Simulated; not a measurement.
```yaml
crystal:
  periodic: [false, false, false]
  atoms:
    - {symbol: Sn, position_ang: [0.709058, 1.512748, 1.139084]}
    - {symbol: Sn, position_ang: [0.099828, -1.805217, 0.905636]}
    - {symbol: Sn, position_ang: [-1.891399, 0.612996, -0.367479]}
    - {symbol: Sn, position_ang: [1.082488, -0.320462, -1.677269]}
    - {symbol: O, position_ang: [-0.896911, 0.065227, 1.509374]}
    - {symbol: O, position_ang: [-0.808310, -1.200080, -0.997110]}
    - {symbol: O, position_ang: [1.666839, -0.343684, 0.436857]}
    - {symbol: O, position_ang: [0.038397, 1.478472, -0.949092]}
basis:
  gaussian: {orbitals: def2-TZVPD, initial_orbitals: start.molden}
total_charge: -1
magnetization: {spin_polarized: true, initial_magnetization: 1}
hamiltonian: {xc: pbe0, dispersion: d4}
scf: {omitted_lower_state_checks: [starts]}
output: {orbitals: {seedname: orbitals}}
```

The file start.molden holds the orbitals of an earlier run on this structure, at another level or in another basis.

```sh
$ dft run in.yaml --threads 4 --pin off --events-out ev --progress --plain --max-ram 4787MiB
```

Problem. Does this run fit into the memory that it is given?

Solution. No. It has 384 basis functions, and the program plans for 6 GiB where 5 GiB are given.

The PBE0-D4/def2-TZVPD single point behind this (8 atoms in its input) lasted 10 s of wall time on 4 threads of Arm Neoverse V1. The host was shared, and the program was a development build.
